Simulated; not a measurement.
Ionisation ladder of lutetium, from Lu to Lu2+. Each ion is in the ground configuration listed by NIST, and IE = E(next ion) - E(this ion). All-electron calculation, scalar-relativistic Kohn-Sham, LDA (Slater exchange, Perdew-Wang correlation), spin-polarised, spherical densities, finite nucleus; open shells are filled with parallel spins first (spin-orbit coupling, left out, can overturn this in heavy ions); Fermi nuclear charge, rms radius 5.37 fm. Program: a radial shooting solver on a logarithmic mesh with Libxc functionals.

species	configuration	E (hartree)	IE, Delta-SCF (eV)	<r> HOMO (bohr)	IE, NIST (eV)	kind	error (eV)
Lu	[Xe] 4f14 5d1 6s2	-14552.6600	5.597	2.84	5.426	exp.	+0.171
Lu+	[Xe] 4f14 6s2	-14552.4543	14.328	3.24	14.13	semi-emp.	+0.198
Lu2+	[Xe] 4f14 6s1	-14551.9278	21.531	3.02	20.959	exp.	+0.571

Reference values: NIST Atomic Spectra Database (exp. = measured, semi-emp. = semi-empirical, theory = theoretical value adopted there). The ionisation energy per charge of the ion left behind rises most, in proportion, at Lu+ ([Xe] 4f14 6s2), from 5.597 to 7.164 eV. Against the entries that are not theoretical the mean signed error is +2.4 % and the largest +3.2 %. Open shells are spherical and high-spin; term and fine-structure splittings are not resolved. Spin-orbit splitting is averaged out at the scalar-relativistic level.

Time and hardware: 4 timed runs behind this needed 0.32 to 5.8 s of wall time each, on one thread (processor not recorded).
